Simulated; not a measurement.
The numbers below are computed, except where a source is named.
Tm2+, configuration [Xe] 4f13. Level of theory: scalar-relativistic Kohn-Sham, PBE, spin-polarised, spherical densities, finite nucleus; open shells are filled with parallel spins first (spin-orbit coupling, left out, can overturn this in heavy ions); Fermi nuclear charge, rms radius 5.2256 fm (a radial shooting solver on a logarithmic mesh with Libxc functionals).

Local quantities along the radius. ELF = 1/(1 + alpha^2) is the electron localisation function; alpha = (tau - tau_W)/tau_unif compares the Pauli kinetic energy density with that of the uniform gas (summed over spins). tau is taken from the large components.

```
   r/bohr * ELF (the largest magnitude, 0.999, reaches the edge; | marks zero)
0.0008361 |                                                      *
 0.001106 |                                                      *
 0.001464 |                                                      *
 0.001937 |                                                      *
 0.002563 |                                                      *
 0.003391 |                                                      *
 0.004486 |                                                      *
 0.005889 |                                                      *
 0.007791 |                                                      *
  0.01031 |                                                     *
  0.01364 |                                                 *
  0.01805 |                                      *
  0.02388 |                      *
   0.0316 |                  *
  0.04147 |                            *
  0.05487 |                                       *
   0.0726 |                                     *
  0.09607 |                     *
   0.1271 |                     *
   0.1682 |                                     *
   0.2225 |                                    *
   0.2921 |              *
   0.3865 |                         *
   0.5113 |                                      *
   0.6766 |                             *
   0.8952 |                  *
    1.184 |                         *
    1.567 |                               *
    2.057 |                   *
    2.722 |   *
    3.601 *
    4.765 *
```

On this mesh the ELF has minima near r = 0.027, 0.11, 0.29, 0.90 bohr, which separate the shells, and maxima near 0.063 (0.74), 0.19 (0.73), 0.51 (0.71), 1.6 (0.58).

Time and hardware: the run behind this took 0.28 s of wall time on one thread (processor not recorded).
